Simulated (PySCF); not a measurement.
C₂H₁₁OPSi₂.
Cartesian coordinates in Å at the PBE0-D3(BJ)/def2-SVP level; atoms count from 1:
```
atom  x, y, z in Å
C1     2.5566   -1.1634   -0.4636
O2     1.2564   -0.6709   -0.5816
C3     0.9512    0.3482    0.3322
Si4   -0.8519    0.8576   -0.0011
Si5   -2.0507   -1.1444   -0.1861
P6    -1.5975    2.0092    1.8122
H7     2.7454   -1.5891    0.5416
H8     2.6862   -1.9578   -1.2120
H9     3.3129   -0.3753   -0.6487
H10    1.0444   -0.0028    1.3820
H11    1.6389    1.2136    0.2253
H12   -0.9363    1.6608   -1.2615
H13   -1.7013   -2.0154    0.9791
H14   -3.5255   -0.8868   -0.1535
H15   -1.7189   -1.8579   -1.4550
H16   -0.9752    3.2391    1.4319
H17   -2.8420    2.3465    1.1969
```

Method: PBE0-D3(BJ)/def2-SVP geometry optimisation, gas phase in PySCF.

Take the most abundant isotopes and a rigid rotor. The values belong to one conformer with, in the numbering `[CH3:1][O:2][CH2:3][Si@@H:4]([SiH3:5])[PH2:6]`, C1–O2–C3–Si4 180°, O2–C3–Si4–Si5 46°, C3–Si4–P6–H 80° and 174°.

Q: What are A, B and C (MHz)?

A: Ia = 238.87, Ib = 489.99, Ic = 675.05 u·Å²; 505379 MHz·u·Å²/I gives A = 2116, B = 1031, C = 748.7 MHz.

Q: Classify the top.

A: An asymmetric top. Ray's parameter κ = (2B − A − C)/(A − C) = -0.586; −1 is the prolate and +1 the oblate limit.

Q: Is it planar, by Δ = Ic − Ia − Ib?

A: Not planar: Δ = Ic − Ia − Ib = -53.82 u·Å². For a rigid frame Δ = −2 Σ m c², so Σ m c² = 26.91 u·Å² lies off the ab plane: 11.52 from hydrogen and 15.39 from heavier atoms. The atom farthest from that plane is 2.09 Å away.

Q: Give the other two planar moments, Paa and Pbb, and the rms extents of the mass along the axes.

A: Paa = Σ m a² = (Ib + Ic − Ia)/2 = 463.08 and Pbb = Σ m b² = (Ia + Ic − Ib)/2 = 211.97 u·Å². With the mass M = 138.01 u, the rms extents √(P/M) along a, b and c are 1.83, 1.24, 0.44 Å.

Q: Which lines would a microwave search look for?

A: The dipole components are |μa| = 0.96 D, |μb| = 1.35 D, |μc| = 0.26 D. The squared components, which scale the intensities, stand as 0.51 : 1.00 : 0.04 (a : b : c). Some lines, for components of 0.1 D or more:

| type | branch | J(Ka,Kc) | MHz | lower level (cm⁻¹) |
| --- | --- | --- | --- | --- |
| c | Q | 3(1,3) ← 3(0,3) | 583 | 0.348 |
| a | Q | 4(2,2) ← 4(2,3) | 651 | 0.756 |
| a | Q | 2(1,1) ← 2(1,2) | 848 | 0.205 |
| c | Q | 1(1,1) ← 1(0,1) | 1084 | 0.059 |
| b | R | 4(2,2) ← 3(3,1) | 1577 | 0.725 |
| a | Q | 3(1,2) ← 3(1,3) | 1691 | 0.368 |
| b | Q | 3(2,1) ← 3(1,2) | 3095 | 0.424 |
| c | Q | 2(2,1) ← 2(1,1) | 3253 | 0.233 |
| b | Q | 2(2,0) ← 2(1,1) | 3301 | 0.233 |
| a | R | 2(0,2) ← 1(0,1) | 3512 | 0.059 |
| a | R | 2(1,1) ← 1(1,0) | 3843 | 0.105 |
| b | R | 4(1,3) ← 3(2,2) | 4710 | 0.520 |
| c | R | 2(1,1) ← 1(0,1) | 5210 | 0.059 |
| b | Q | 4(3,1) ← 4(2,2) | 5663 | 0.778 |
| c | Q | 3(3,1) ← 3(2,1) | 5923 | 0.528 |
| b | Q | 3(3,0) ← 3(2,1) | 5928 | 0.528 |
| b | R | 4(1,4) ← 3(0,3) | 7055 | 0.348 |
| a | R | 4(2,3) ← 3(2,2) | 7082 | 0.520 |
| c | R | 2(2,1) ← 1(1,1) | 7378 | 0.096 |
| b | R | 3(2,2) ← 2(1,1) | 8593 | 0.233 |
| b | R | 3(2,1) ← 2(1,2) | 9675 | 0.205 |
| b | R | 4(2,3) ← 3(1,2) | 9944 | 0.424 |
| c | R | 4(2,3) ← 3(1,3) | 11636 | 0.368 |
| b | R | 4(3,2) ← 3(2,1) | 13126 | 0.528 |
| c | R | 4(4,0) ← 3(3,0) | 15705 | 0.725 |

Q: Estimate the classical rotational partition function at 10 K, 25 K and 200 K.

A: Point group C1, symmetry number σ = 1; q = (√π/σ)·√((kT/h)³/(ABC)), k/h = 20836.6 MHz/K: 4170 at 10 K, 16500 at 25 K, 373000 at 200 K.

No PBE0-D3(BJ)/def2-SVP frequencies stand behind this structure, so it isn't proved a minimum. These are rigid-rotor constants of the computed structure; measured ground-state constants (B0) also hold zero-point vibration. A rigid rotor knows nothing of internal rotation, which can split or shift real lines.

Hardware: one thread, x86-64 server, shared host. Cost: 96 s of wall time. That covers the optimisation of the geometry.
